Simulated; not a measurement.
Values are calculated unless marked as measured or tabulated.
Task: The mean radii <r> (bohr) of the occupied orbitals of an atom or ion are listed with their occupations. Code: a radial shooting solver on a logarithmic mesh with Libxc functionals. Model: scalar-relativistic Kohn-Sham, r2SCAN, spin-polarised, spherical densities, finite nucleus; meta-GGA in the generalised Kohn-Sham scheme; Fermi nuclear charge, rms radius of each element as measured or else 0.836 A^(1/3) + 0.57 fm.

orbital  occ.      <r>
1s down     1  0.01410
1s up       1  0.01410
2s up       1  0.05922
2s down     1  0.05922
2p up       3  0.05487
2p down     3  0.05487
3s up       1   0.1526
3s down     1   0.1526
3p up       3   0.1564
3p down     3   0.1564
3d up       5   0.1423
3d down     5   0.1423
4s up       1   0.3317
4s down     1   0.3317
4p up       3   0.3561
4p down     3   0.3561
4d up       5   0.3705
4d down     5   0.3705
4f up       7   0.3704
4f down     7   0.3704
5s up       1   0.6999
5s down     1   0.6995
5p up       3   0.7867
5p down     3   0.7861
5d up       5   0.9329
5d down     5   0.9319
6s up       1    1.562
6s down     1    1.560
6p up       3    1.902
6p down     3    1.891
6d up       1    2.832
5f up       1    1.662

Name the element and its charge. Open shells, if any, are filled with parallel spins first.

Result: Z = 90, thorium, charge +2: Th2+ in [Rn] 5f1 6d1. The 1s radius gives Z: for a bare nucleus <r> = (2 gamma + 1)/(2Z) with gamma = sqrt(1 - (Z/c)^2), 0.01393 bohr for Z = 90, and screening makes it slightly larger (0.01410 here). The occupations add up to 88, and the charge is Z minus that.

Time and hardware: the run behind this needed 0.36 s (wall time) on one thread (processor not recorded).
